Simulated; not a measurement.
The numbers below are computed, except where a source is named.
Species: Pa+. Configuration: [Rn] 6d4 (not the ground configuration). Code: a radial shooting solver on a logarithmic mesh with Libxc functionals. Model: scalar-relativistic Kohn-Sham, r2SCAN, spin-unpolarised, spherical densities, finite nucleus; meta-GGA in the generalised Kohn-Sham scheme; Fermi nuclear charge, rms radius 5.6995 fm.

Local quantities along the radius. ELF = 1/(1 + alpha^2) is the electron localisation function; alpha = (tau - tau_W)/tau_unif compares the Pauli kinetic energy density with that of the uniform gas; -r V(r) is the screened charge that the Kohn-Sham potential presents (atomic units); 4 pi r^2 rho is in e/bohr. tau is taken from the large components.

r (bohr)     ELF    alpha  -r V(r)  4 pi r^2 rho
0.0008791  1.000  0.02017    90.51         17.54
0.001201   0.999  0.02306    90.30         26.42
0.001628   0.999  0.02736    90.03         38.51
0.002224   0.999  0.03438    89.65         55.02
0.003014   0.998  0.04592    89.15         74.89
0.004117   0.995  0.06749    88.47         97.36
0.005625   0.988   0.1111    87.57         117.7
0.007623   0.960   0.2054    86.43         129.6
0.01041    0.839   0.4381    84.90         129.1
0.01411    0.538   0.9271    82.87         119.4
0.01928    0.336    1.405    80.38         116.2
0.02634    0.472    1.058    77.28         137.2
0.0357     0.709   0.6407    73.62         170.1
0.04877    0.701   0.6538    68.95         174.3
0.0661     0.414    1.191    63.50         146.4
0.0903     0.437    1.134    57.24         149.5
0.1234     0.703   0.6505    50.37         170.9
0.1672     0.493    1.014    42.88         128.6
0.2284     0.363    1.325    35.11         105.3
0.3096     0.709   0.6412    27.97         122.0
0.4229     0.528   0.9462    21.09         75.56
0.5778     0.359    1.335    15.55         41.18
0.783      0.667   0.7069    11.36         32.85
1.07       0.384    1.266    7.720         16.52
1.45       0.448    1.111    5.378         9.787
1.981      0.638   0.7538    3.658         6.434
2.706      0.343    1.385    2.456         2.753
3.667      0.114    2.787    1.815        0.8854
5.01       0.027    6.023    1.503        0.1904
6.79       0.002    21.05    1.257       0.02061
9.276      0.000    162.0    1.077     0.0007021

On this mesh the ELF has minima near r = 0.019, 0.078, 0.19, 0.49, 1.2 bohr, which separate the shells, and maxima near 0.042 (0.74), 0.12 (0.70), 0.31 (0.71), 0.78 (0.67), 2.0 (0.64).

Self-consistent cycle (total energy in hartree, residual of the potential): 1: -27185.59188, 1e+01; 2: -27191.32797, 6e+00; 3: -27193.08949, 1e+00; 4: -27193.32949, 8e-02; 5: -27193.36492, 5e-02; 6: -27193.36828, 2e-02; 7: -27193.36960, 2e-04; 8: -27193.36961, 8e-05; 9: -27193.36962, 3e-05; 10: -27193.36962, 5e-06.

Time and hardware: the run behind this took 0.16 s of wall time on one thread of Intel Xeon Platinum 8488C. The host was shared with other jobs, which can slow a run.
